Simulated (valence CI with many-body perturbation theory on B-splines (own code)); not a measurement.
## E1 line list for No LXXI

Computed by configuration interaction combined with many-body perturbation theory (CI+MBPT): four valence electrons over a frozen Dirac-Fock core [Ar] 3d10, radial functions for each j: 11 s, 11 p, 10 d, 8 f, 5 g, 2 h, with the one-electron correlation potential Σ1, the two-electron term Σ2, the three-electron term Σ3, Breit, model QED; selected CI, second order for the rest, scaled by the run's own slope (own B-spline code, finite nucleus).

The last digits are not significant, and no measured levels were compared; by estimate large intervals hold to a few tenths of a per cent, small ones and those within an open d or f shell to about a per cent. Among the levels kept, up to 610 cm⁻¹ of a level comes from second order outside the variational space, and about a tenth of that is noise between levels of different J, which matters for small intervals.

Lines 101 to 150 of 586 in falling wavelength, among levels below 2067.7 eV, chosen from the strongest by gf and those to the six lowest levels. Wavelengths and rates use the calculated energies. Electric multipoles are in the length gauge, E1 and E2 with the static RPA response of the core. Weak lines are less certain than strong ones. Lines between different terms over intervals too small for the method are left out, as are lines whose strength nearly cancels. The highest levels of a list are the least certain.

Levels are named by their leading jj configuration (3d3/2^4 stands for four electrons in 3d with j = 3/2), which in mixed levels can hold well under half, so a name can repeat and another be missing. Letters in brackets count levels of one name in rising energy.

```tsv
λ vac (nm)	Upper	Lower	A (s⁻¹)	S (a.u.) with core polarisation	S without
4.148	(4s^2 4d3/2 4f7/2) J=4	(4s^2 4p3/2 4f5/2) J=3	9.81e+10	3.11e-02	3.23e-02
4.148	(4s 4p1/2 4p3/2 4f7/2) J=4 [d]	(4s 4p1/2 4p3/2 4d5/2) J=3 [d]	1.47e+11	4.66e-02	4.83e-02
4.143	(4s^2 4p3/2 4f7/2) J=4	(4s^2 4p3/2 4d5/2) J=3	1.93e+11	6.10e-02	6.33e-02
4.135	(4s 4p1/2 4p3/2 4f7/2) J=1	(4s 4p1/2 4p3/2 4d5/2) J=0	2.06e+11	2.15e-02	2.23e-02
4.134	(4s 4p1/2^2 4d5/2) J=3	(4s^2 4p1/2 4d3/2) J=2	2.89e+08	7.06e-05	7.33e-05
4.085	(4s 4p1/2 4p3/2 4f5/2) J=4 [c]	(4s 4p1/2 4p3/2 4d5/2) J=3 [a]	5.13e+10	1.55e-02	1.61e-02
4.076	(4s^2 4p3/2 4f7/2) J=2	(4s^2 4p3/2 4d5/2) J=1	3.37e+11	5.63e-02	5.84e-02
4.056	(4s 4p1/2 4p3/2 4f7/2) J=2 [b]	(4s 4p1/2 4p3/2 4d5/2) J=1 [b]	2.16e+11	3.55e-02	3.68e-02
4.044	(4s 4p1/2 4p3/2 4f7/2) J=4 [c]	(4s 4p1/2 4p3/2 4d5/2) J=4 [b]	1.09e+11	3.20e-02	3.32e-02
4.044	(4s 4p1/2 4p3/2 4f7/2) J=4 [b]	(4s 4p1/2 4p3/2 4d5/2) J=3 [a]	1.44e+11	4.23e-02	4.38e-02
4.042	(4s 4p1/2 4p3/2 4f7/2) J=5 [b]	(4s 4p1/2 4p3/2 4d5/2) J=4 [b]	1.80e+11	6.44e-02	6.67e-02
4.040	(4s 4p1/2^2 4f7/2) J=3	(4s 4p1/2^2 4d5/2) J=2	4.88e+11	1.11e-01	1.15e-01
4.038	(4s 4p1/2 4p3/2 4f7/2) J=2 [c]	(4s 4p1/2 4p3/2 4d5/2) J=1 [c]	2.29e+11	3.72e-02	3.86e-02
4.033	(4s 4p1/2 4p3/2 4f7/2) J=2 [a]	(4s 4p1/2 4p3/2 4d5/2) J=1 [a]	3.38e+11	5.47e-02	5.68e-02
4.015	(4s 4p1/2 4p3/2 4f7/2) J=3 [b]	(4s 4p1/2 4p3/2 4d5/2) J=2 [b]	2.62e+11	5.86e-02	6.08e-02
4.012	(4s 4p1/2 4p3/2 4f7/2) J=3 [d]	(4s 4p1/2 4p3/2 4d5/2) J=2 [c]	2.41e+11	5.37e-02	5.56e-02
3.994	(4s^2 4p1/2 4f7/2) J=4	(4s^2 4p1/2 4d5/2) J=3	4.96e+11	1.40e-01	1.46e-01
3.992	(4s 4p1/2 4p3/2 4f7/2) J=4 [c]	(4s 4p1/2 4p3/2 4d5/2) J=3 [b]	2.25e+11	6.35e-02	6.58e-02
3.976	(4s^2 4p1/2 4f7/2) J=3	(4s^2 4p1/2 4d5/2) J=2	5.93e+11	1.29e-01	1.34e-01
3.973	(4s 4p1/2 4p3/2 4f7/2) J=3 [a]	(4s 4p1/2 4p3/2 4d5/2) J=2 [a]	3.86e+11	8.36e-02	8.68e-02
3.971	(4s^2 4d3/2 4f7/2) J=3	(4s^2 4d3/2 4d5/2) J=2	3.27e+11	7.07e-02	7.34e-02
3.964	(4s 4p1/2^2 4d5/2) J=2	(4s^2 4p1/2 4d3/2) J=2	1.86e+09	2.86e-04	3.00e-04
3.954	(4s^2 4d3/2 4f7/2) J=4	(4s^2 4d3/2 4d5/2) J=4	5.61e+10	1.54e-02	1.60e-02
3.953	(4s 4p1/2^2 4f7/2) J=4	(4s 4p1/2^2 4d5/2) J=3	4.53e+11	1.24e-01	1.29e-01
3.948	(4s 4p1/2 4p3/2 4f7/2) J=4 [d]	(4s 4p1/2 4p3/2 4d5/2) J=4 [c]	6.85e+10	1.87e-02	1.94e-02
3.944	(4s 4p1/2 4p3/2 4f7/2) J=5 [c]	(4s 4p1/2 4p3/2 4d5/2) J=4 [c]	2.95e+11	9.83e-02	1.02e-01
3.939	(4s 4p1/2 4p3/2 4f7/2) J=3 [b]	(4s 4p1/2 4p3/2 4d5/2) J=3 [b]	1.81e+11	3.82e-02	3.97e-02
3.937	(4s^2 4p3/2 4f7/2) J=3	(4s^2 4p3/2 4d5/2) J=2	5.20e+11	1.10e-01	1.14e-01
3.933	(4s 4p1/2 4p3/2 4f7/2) J=2 [b]	(4s 4p1/2 4p3/2 4d5/2) J=2 [b]	3.00e+11	4.51e-02	4.68e-02
3.930	(4s^2 4d3/2 4f7/2) J=4	(4s^2 4d3/2 4d5/2) J=3	3.56e+11	9.59e-02	9.96e-02
3.917	(4s 4p1/2 4p3/2 4f7/2) J=2 [c]	(4s 4p1/2 4p3/2 4d5/2) J=1 [b]	1.06e+11	1.58e-02	1.63e-02
3.912	(4s 4p1/2 4p3/2 4f7/2) J=4 [d]	(4s 4p1/2 4p3/2 4d5/2) J=3 [c]	9.75e+10	2.59e-02	2.69e-02
3.902	(4s 4p1/2 4p3/2 4f7/2) J=3 [c]	(4s 4p1/2 4p3/2 4d5/2) J=3 [c]	1.21e+11	2.49e-02	2.59e-02
3.886	(4s 4p1/2 4p3/2 4f7/2) J=4 [e]	(4s 4p1/2 4p3/2 4d5/2) J=3 [c]	4.85e+11	1.26e-01	1.31e-01
3.882	(4s^2 4d3/2 4f7/2) J=5	(4s^2 4d3/2 4d5/2) J=4	3.89e+11	1.23e-01	1.28e-01
3.866	(4s^2 4d3/2 4f7/2) J=3	(4s^2 4d3/2 4d5/2) J=3	1.22e+11	2.44e-02	2.54e-02
3.846	(4s 4p1/2 4p3/2 4f7/2) J=6	(4s 4p1/2 4p3/2 4d5/2) J=5	5.28e+11	1.93e-01	2.00e-01
3.830	(4s^2 4p3/2 4f7/2) J=5	(4s^2 4p3/2 4d5/2) J=4	7.13e+11	2.17e-01	2.26e-01
3.830	(4s 4p1/2 4p3/2 4f7/2) J=4 [d]	(4s 4p1/2 4p3/2 4d5/2) J=4 [b]	7.79e+10	1.94e-02	2.02e-02
3.825	(4s 4p1/2 4p3/2 4f7/2) J=5 [c]	(4s 4p1/2 4p3/2 4d5/2) J=4 [b]	2.54e+11	7.73e-02	8.02e-02
3.823	(4s 4p1/2 4p3/2 4f7/2) J=2 [a]	(4s 4p1/2 4p3/2 4d5/2) J=2 [a]	1.78e+11	2.45e-02	2.54e-02
3.820	(4s 4p1/2 4p3/2 4f7/2) J=5 [a]	(4s 4p1/2 4p3/2 4d5/2) J=4 [a]	6.38e+11	1.93e-01	2.00e-01
3.805	(4s^2 4p3/2 4f7/2) J=4	(4s^2 4p3/2 4d5/2) J=4	1.78e+11	4.36e-02	4.53e-02
3.793	(4s 4p1/2 4p3/2 4f7/2) J=5 [b]	(4s 4p1/2 4p3/2 4d5/2) J=5	1.93e+11	5.71e-02	5.94e-02
3.788	(4s^2 4p3/2 4f7/2) J=2	(4s^2 4p3/2 4d5/2) J=2	2.77e+11	3.72e-02	3.87e-02
3.765	(4s 4p1/2 4p3/2 4f5/2) J=4 [c]	(4s 4p1/2 4p3/2 4d5/2) J=4 [a]	6.12e+10	1.45e-02	1.51e-02
3.758	(4s 4p1/2 4p3/2 4f7/2) J=4 [e]	(4s 4p1/2 4p3/2 4d5/2) J=3 [b]	9.96e+10	2.35e-02	2.44e-02
3.729	(4s 4p1/2 4p3/2 4f7/2) J=4 [b]	(4s 4p1/2 4p3/2 4d5/2) J=4 [a]	9.44e+10	2.17e-02	2.26e-02
3.580	(4s 4p1/2 4d5/2^2) J=2 [a]	(4s 4p1/2 4p3/2 4d5/2) J=1 [c]	1.42e+11	1.60e-02	1.67e-02
3.545	(4s 4p1/2 4p3/2 4d5/2) J=1 [a]	(4s 4p1/2 4p3/2^2) J=1 [b]	2.20e+11	1.45e-02	1.51e-02
```

Timing: the run behind this took 2.7 min of wall time on one thread of Arm Neoverse V1. The host was shared with other jobs.
